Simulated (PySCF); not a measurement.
Structure and isotropic susceptibility

Theory: GIAO B97-2/pcSseg-1 magnetisability, rotational g tensor and spin-rotation constants, non-relativistic, gas phase in PySCF. Geometry: GFN2-xTB.

Each molecule in one low-energy conformer.

**Question.** How does the isotropic susceptibility change along this series?
- O=CO[C@]1(S(=O)(=O)O)CO1 (H on C replaced by OCHO)
- N#C[C@]1(S(=O)(=O)O)CO1 (H on C replaced by CN)
- O=S(=O)(O)S[C@@H]1CO1 (S inserted into a S-C bond)
- O=S(=O)(O)C[C@H]1CO1 (CH2 inserted into a S-C bond)
- O=S(=O)(O)[C@H]1CS1 (O replaced by S)
- O=S(=O)(O)[C@H]1CCO1 (CH2 inserted into a C-O bond)
- O=[SH](=O)[C@@H]1CO1 (terminal O group replaced by H)
- CC(=O)[C@@H]1O[C@@H]1S(=O)(=O)O (H on C replaced by COCH3)

**Answer.** 
| molecule | χ, cgs (10⁻⁶ cm³/mol) | magnetisability anisotropy (10⁻³⁰ J/T²) |
| --- | --- | --- |
| O=CO[C@]1(S(=O)(=O)O)CO1 | -75.5 | 175 |
| N#C[C@]1(S(=O)(=O)O)CO1 | -72.6 | 183 |
| O=S(=O)(O)S[C@@H]1CO1 | -74.4 | 232 |
| O=S(=O)(O)C[C@H]1CO1 | -72.1 | 181 |
| O=S(=O)(O)[C@H]1CS1 | -77.6 | 189 |
| O=S(=O)(O)[C@H]1CCO1 | -66.0 | 281 |
| O=[SH](=O)[C@@H]1CO1 | -51.9 | 185 |
| CC(=O)[C@@H]1O[C@@H]1S(=O)(=O)O | -79.4 | 212 |

The isotropic susceptibility is lowest for CC(=O)[C@@H]1O[C@@H]1S(=O)(=O)O and highest for O=[SH](=O)[C@@H]1CO1.

Time and hardware: 8 timed runs behind this (inputs of 10 to 16 atoms) took 10 to 55 s of wall time each (median 30 s), on one thread of various AMD EPYC and Arm Neoverse processors. The hosts were shared with other jobs.
